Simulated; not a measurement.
The numbers below are computed, except where a source is named.
Question: The mean radii <r> (bohr) of the occupied orbitals of an atom or ion are listed with their occupations. Level of theory: scalar-relativistic Kohn-Sham, PBE, spin-polarised, spherical densities, point nucleus (a radial shooting solver on a logarithmic mesh with Libxc functionals).

| orbital | occ. | <r> |
|---|---|---|
| 1s up | 1 | 0.01138 |
| 1s down | 1 | 0.01138 |
| 2s up | 1 | 0.04776 |
| 2s down | 1 | 0.04776 |
| 2p up | 3 | 0.04634 |
| 2p down | 3 | 0.04634 |
| 3s up | 1 | 0.1238 |
| 3s down | 1 | 0.1238 |
| 3p up | 3 | 0.1312 |
| 3p down | 3 | 0.1312 |
| 3d up | 5 | 0.1202 |
| 3d down | 5 | 0.1202 |
| 4s up | 1 | 0.2653 |
| 4s down | 1 | 0.2653 |
| 4p up | 3 | 0.2917 |
| 4p down | 3 | 0.2917 |
| 4d up | 5 | 0.3012 |
| 4d down | 5 | 0.3012 |
| 4f up | 7 | 0.2897 |
| 4f down | 7 | 0.2897 |
| 5s up | 1 | 0.5343 |
| 5s down | 1 | 0.5343 |
| 5p up | 3 | 0.6105 |
| 5p down | 3 | 0.6104 |
| 5d up | 5 | 0.7021 |
| 5d down | 5 | 0.7020 |
| 6s up | 1 | 1.170 |
| 6s down | 1 | 1.169 |
| 6p up | 3 | 1.498 |
| 6p down | 3 | 1.491 |
| 5f up | 7 | 0.9878 |
| 5f down | 7 | 0.9845 |
| 7s up | 1 | 2.977 |

Name the element and its charge. Open shells, if any, are filled with parallel spins first.

Answer: Z = 103, lawrencium, charge +2: Lr2+ in [Rn] 5f14 7s1. The 1s radius gives Z: for a bare nucleus <r> = (2 gamma + 1)/(2Z) with gamma = sqrt(1 - (Z/c)^2), 0.01126 bohr for Z = 103, and screening makes it slightly larger (0.01138 here). The occupations add up to 101, and the charge is Z minus that.

Run time: the run behind this took 0.43 s of wall time on one thread (processor not recorded).
